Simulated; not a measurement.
Lu3+, 68 electrons, occupied as [Kr] 4d10 4f14 5s2 5p4 5f2 (not the ground configuration).

All-electron calculation, Dirac Kohn-Sham, PBE, spin-unpolarised, spherical densities, finite nucleus; open shells fill j = l - 1/2 first; Fermi nuclear charge, rms radius 5.37 fm. Program: a radial shooting solver on a logarithmic mesh with Libxc functionals.

Energy parts (hartree):
part                       energy
total                 -14573.8883
kinetic                16240.6006
electron-nucleus      -36131.8590
Hartree                 5617.9897
exchange-correlation    -300.6196

Orbitals (lengths in bohr, moments of r in powers of bohr; r(max) is where P^2 peaks; r(90%) holds 90 % of the orbital's charge):
orbital  occ.  eigenvalue (hartree)   r(max)   <1/r>      <r^2>  r(90%)  small-component weight
1s1/2       2             -2322.164  0.01213   82.18  0.0005123  0.0351                7.11e-02
2s1/2       2             -396.4171  0.06950   19.88   0.007861   0.127                1.60e-02
2p1/2       2             -378.5054  0.05192   19.86   0.005641   0.112                1.61e-02
2p3/2       4             -337.4348  0.05845   16.96   0.006850   0.122                1.46e-02
3s1/2       2             -91.06423   0.1960   7.292    0.05158   0.312                5.22e-03
3p1/2       2             -83.12624   0.1838   7.209    0.04752   0.304                5.16e-03
3p3/2       4             -74.36490   0.1973   6.463    0.05422   0.324                4.75e-03
3d3/2       4             -60.87126   0.1552   6.353    0.04235   0.296                4.63e-03
3d5/2       6             -58.95792   0.1589   6.174    0.04420   0.301                4.52e-03
4s1/2       2             -19.41916   0.4467   3.051     0.2584   0.688                1.69e-03
4p1/2       2             -16.18490   0.4476   2.941     0.2684   0.707                1.60e-03
4p3/2       4             -14.19587   0.4763   2.681     0.3056   0.754                1.45e-03
4d3/2       4              -8.87420   0.4761   2.459     0.3405   0.814                1.26e-03
4d5/2       6              -8.51138   0.4854   2.396     0.3550   0.832                1.21e-03
4f5/2       6              -1.98989   0.4665   1.870     0.6109    1.17                7.91e-04
4f7/2       8              -1.93273   0.4718   1.842     0.6325    1.19                7.72e-04
5s1/2       2              -3.80932    1.036   1.171      1.466    1.64                3.65e-04
5p1/2       2              -2.87646    1.116   1.053      1.776    1.82                3.02e-04
5p3/2       2              -2.59069    1.195  0.9704      2.034    1.95                2.67e-04
5f5/2       2              -0.49018    3.350  0.3295      15.90    5.53                3.82e-05
5f7/2       0              -0.48859    3.368  0.3287      16.04    5.55                3.84e-05

The highest occupied level is 5f5/2 at -13.338 eV. The electron density at the nucleus is 1.111e+06 e/bohr^3.

Timing: the run behind this took 0.16 s on one thread (processor not recorded).
